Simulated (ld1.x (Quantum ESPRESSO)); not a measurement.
# Scattering properties, TM potential for astatine (At)

At, norm-conserving Troullier–Martins (Kleinman–Bylander form), made with ld1.x (Quantum ESPRESSO) 7.5 (PBE, scalar-relativistic). Core [Xe] 4f14, reference 5d10 6s2 6p5. Waves: 6p (bound): rc 1.95 bohr; 5d (bound): rc 1.60 bohr; 6s (bound): rc 1.70 bohr. Local part: the s channel. Core correction: Bessel-smoothed model core inside 1.60 bohr.

The phase is arctan(r·u′/u) with u = r·R(r), unwrapped; energies in Ry, scanned from -5 to 5 Ry. A pole is an energy at which the radial function vanishes at the test radius. The pseudo phase is shifted by a multiple of π to meet the all-electron one at the reference energy, and phase errors are pseudo minus all-electron; the curves can meet again beyond the range given. Levels narrower than the energy grid can be missing from the lists of poles.

```csv
channel,radius (bohr),reference energy (Ry),"poles, all-electron","poles, pseudo",unbroken range about the reference energy with phases within 0.05 rad,phase error 1 Ry above the reference energy (rad)
s,2.15,-1.42,1.01,0.91,below 3.5,-0.003
p,2.15,-0.49,3.61,3.15,below 4.5,-0.011
d,2.15,-2.91,-2.65,-2.65,below 0.5,+0.005
```

Phases in the d channel:

```csv
E (Ry),all-electron,pseudo
-5.00,1.326,1.327
-4.48,1.295,1.297
-3.96,1.236,1.240
-3.44,1.033,1.040
-2.92,-1.267,-1.267
-2.40,-1.662,-1.659
-1.88,-1.747,-1.741
-1.36,-1.798,-1.790
-0.84,-1.845,-1.831
-0.32,-1.897,-1.876
0.20,-1.964,-1.929
0.72,-2.062,-2.001
1.24,-2.222,-2.106
1.76,-2.521,-2.275
2.28,-3.086,-2.574
2.80,-3.746,-3.087
3.32,-4.143,-3.671
3.84,-4.347,-4.057
4.36,-4.463,-4.271
4.88,-4.538,-4.397
```

The run behind this took 1.4 s on one thread (processor not recorded).
